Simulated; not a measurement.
Calculated with an electronic-structure code (gas phase, PBE0-D4/def2-TZVP geometries, no zero-point term in ΔE). CCSD(T)/CBS is the MP2 limit (def2-TZVPP, def2-QZVPP) plus CCSD(T) − MP2 in def2-TZVPP, frozen cores. This one scheme is used for every species. One conformer a species, not always the lowest.

Consider the ligand exchange at a B–N bond: `OBN([SiH3])[SiH3]` + CH₃SH → `CSBO` + `[SiH3]N[SiH3]`.

| species | CCSD(T)/CBS(def2) energy (Eh) |
| --- | --- |
| `OBN([SiH3])[SiH3]` | -737.77023 |
| CH₃SH | -438.22835 |
| `CSBO` | -538.87828 |
| `[SiH3]N[SiH3]` | -637.10515 |

**Question.** Work out ΔE.

**Answer.** ΔE = (-538.87828) + (-637.10515) − (-737.77023) − (-438.22835) = 0.01515 Eh = +0.41 eV.

Largest T1 diagnostic among the species: 0.013.

The D4 term adds +0.06 eV with B3LYP and +0.03 eV with PBE0; it sums over pairs of atoms, weighted by their polarisabilities, and B3LYP, whose exchange is more repulsive, gets the larger term. From PBE to PBE0 (25 % exact exchange), in def2-TZVPP and without D4, ΔE moves by +0.04 eV.

B3LYP here is the variant with VWN-RPA as its local correlation; programs differ in this.

Wall times of runs on species here (6 to 13 atoms): PBE0-D4/def2-TZVPP single point (4 runs), 0.35 to 4.3 s each; PBE0-D4/def2-TZVP vibrational analysis (3 runs), 7.5 s to 2.8 min each. They ran on 2 to 4 threads of various Arm Neoverse and Intel Xeon processors (where recorded). Some hosts were shared, and the program was a development build.
